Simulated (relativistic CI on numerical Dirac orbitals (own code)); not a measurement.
# Db XXIII: sensitivity of the levels to the model

Base calculation: Dirac-Coulomb-Breit CI, separate exchange-only KLI orbitals for each configuration, a model potential for QED, unscaled Slater integrals.

CI space (outside the closed core [Xe] 4f14 5d10): 5f³6s², 5f⁵, 5f⁴6s, 5f³6s6p, 5f²6s²6p, 5f²6s6p², 5f²6s²5g, 5f²6s²6d, 5f6s²6p6d, 5f²6s²7s, 5f6s²6p², 5f6s6p³, 6s²6p³, 6s²5g6p², 6s²6p²6d, 6s²6p²7s. Double excitations out of closed p, d and f shells are left out; levels of such configurations are missing from the list, as are those of other unlisted configurations, and high levels can miss mixing partners.

Variants: (1) valence Slater integrals scaled by 0.9; (2) Breit term removed; (3) only the first configuration. Shifts of the energy above 5f³6s² ⁴I°9/2, in cm⁻¹, for the lowest level and the first level of each name with at least 55 % of one term (blank where a level changes its place among those of its configuration and J or its character, or is not in the variant):

| Level | Base | Δ(1) | Δ(2) | Δ(3) |
| --- | --- | --- | --- | --- |
| 5f³6s² ⁴I°9/2 | 0.0 | 0.0 | 0.0 | 0.0 |
| 5f³6s² ⁴I°11/2 | 32060.7 | +457.9 | +1227.4 | -147.1 |
| 5f³6s² ⁴I°13/2 | 51255.0 | -701.9 | +1651.6 | +20.1 |
| 5f³6s² ⁴F°5/2 | 54515.8 | -1787.7 | +967.0 | +338.4 |
| 5f³6s² ⁴G°7/2 | 65642.7 | -2575.5 | +1089.5 | +167.9 |
| 5f³6s² ²K°13/2 | 78499.1 | -1207.9 | +2214.3 | +250.2 |
| 5f⁴6s ⁶I7/2 | 92769.3 | +2572.9 | +4129.0 |  |
| 5f³6s² ²D°5/2 | 102907.7 | -2863.2 | +2171.3 | +657.5 |
| 5f⁴6s ⁶I9/2 | 103971.2 | +1954.1 | +4366.2 |  |
| 5f³6s² ²H°9/2 | 107682.6 |  | +2091.6 | +128.1 |
| 5f³6s² ⁴D°7/2 | 109686.7 | -5075.5 | +1666.1 | +739.8 |
| 5f³6s² ²I°13/2 | 113467.2 | -3961.2 | +2527.7 | +685.4 |
| 5f³6s² ²L°17/2 | 117885.3 | -4420.5 | +2820.1 | -112.5 |
| 5f⁴6s ⁶I11/2 | 122892.8 | +3072.6 | +5406.6 |  |

At this charge transitions that keep the count of f electrons are usually good to a few per cent. Terms inside the open d or f shell come out 10 to 20 % too wide with unscaled integrals. Levels that differ in their count of f electrons can be misplaced by several ten thousand cm⁻¹, since the correlation energy of f electrons is missing or only estimated; rates across such gaps can be off by orders of magnitude.

Ionisation energy from one configuration of each of the two ions, the ground ones as tabulated or assumed: base 512.105 eV; valence Slater integrals scaled by 0.9 511.865 eV.

LS names give the leading component of a level, which can be under half, so a name can repeat, a term be missing and a line seem to break the LS rules.

Run times: 4 timed runs behind this needed 0.13 to 2.3 s of wall time each, on one thread of Arm Neoverse V1. The hosts were shared with other jobs.
